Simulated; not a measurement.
Species: SiPH$_{3}$, charge 0, triplet. SiPH3 (SMILES [SiH3][P], triplet).
wB97X-D3(BJ)/def2-SVP geometry:
```
Si
H 1 1.4933
H 1 1.4933 2 108.84
H 1 1.4933 2 108.84 3 -118.50
P 1 2.2461 2 110.09 4 -120.75
```
Charge 0, spin multiplicity 3.

Hartree-Fock and MP2 correlation energies in hartree. UHF or UKS for unpaired electrons; spin-orbit terms are left out. Cores are frozen in correlated methods. No relativity.

| basis | X | E(HF) | E(corr, MP2) |
|---|---|---|---|
| cc-pV(T+d)Z | 3 | -631.42047 | -0.22733 |
| cc-pV(Q+d)Z | 4 | -631.42685 | -0.24477 |
| cc-pV(5+d)Z | 5 | -631.42800 | withheld |

Fit E(corr) = E∞ + A/X³ to X = 3 and 4, predict X = 5, and compare with the run.

A = (-0.22733 - (-0.24477))/(1/27 - 1/64) = 0.8145; E∞ = -0.24477 - A/64 = -0.25750; at X = 5, E∞ + A/125 = -0.25098. The run gave -0.25221, 1.23 mEh below the prediction. The same form on X = 4 and 5 gives E∞ = -0.26002, 2.52 mEh below the first estimate.
